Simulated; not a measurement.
The numbers below are computed, except where a source is named.
All-electron atom: Ru III in [Ar] 3d10 4s1.5 4p6 4d6 4f0.5 (fractional occupations, a model configuration). Level of theory: scalar-relativistic Kohn-Sham, r2SCAN, spin-polarised, spherical densities, finite nucleus; open shells are filled with parallel spins first (spin-orbit coupling, left out, can overturn this in heavy ions); meta-GGA in the generalised Kohn-Sham scheme; Fermi nuclear charge, rms radius 4.4809 fm (a radial shooting solver on a logarithmic mesh with Libxc functionals).

X-ray form factor f0, the Fourier transform of the density (f0(0) = 42):

sin(theta)/lambda (1/angstrom),f0 (electrons)
0.05,41.205
0.1,39.526
0.15,37.390
0.2,34.914
0.25,32.354
0.3,29.916
0.4,25.786
0.5,22.707
0.6,20.403
0.8,16.921
1,13.967
1.25,10.816
1.5,8.507
2,6.094

The calculation behind this took 0.3 s on one thread (processor not recorded).
